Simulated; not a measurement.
The input (input.yaml):

```yaml
crystal:
  periodic: [false, false, false]
  atoms:
    - { symbol: Ga, position_ang: [0.0, 0.0, 0.0] }
    - { symbol: H, position_ang: [0.0, 0.0, 1.92] }
    - { symbol: H, position_ang: [1.3596, 0.0, -0.785] }
    - { symbol: Cl, position_ang: [-1.9398, 0.0, -1.12] }
    - { symbol: Si, position_ang: [-0.3368, -2.473, 0.8293] }
    - { symbol: H, position_ang: [-0.92, -3.272, -0.2446] }
    - { symbol: H, position_ang: [0.9538, -3.0393, 1.2105] }
    - { symbol: H, position_ang: [-1.2315, -2.4826, 1.983] }
    - { symbol: H, position_ang: [-0.1317, -0.9666, 1.9843] }
basis:
  gaussian: { orbitals: def2-SVP }
hamiltonian:
  xc: pbe0
  dispersion: d4
relax:
  f_tol: 0.15
  max_steps: 25
  restrain:
    - { distance: [0, 4], at: 2.33, k: 30.0 }
    - { distance: [8, 1], at: 0.66, k: 30.0 }
    - { distance: [0, 1], at: 2.77, k: 30.0 }
    - { distance: [8, 4], at: 2.66, k: 30.0 }
```

Launched with:

```bash
$ dft run input.yaml --threads 2 --pin off --max-ram 3072MiB --backend cpu --events-out ev --progress --plain --runs-dir out
```

Hardware: 2 threads of Intel(R) Xeon(R) Platinum 8375C CPU @ 2.90GHz (Ice Lake) (shared host).

Task: Roughly how long does this run take, and how much memory?

Result: 19 s, with a peak of 0.24 GiB, for 8 ionic steps.
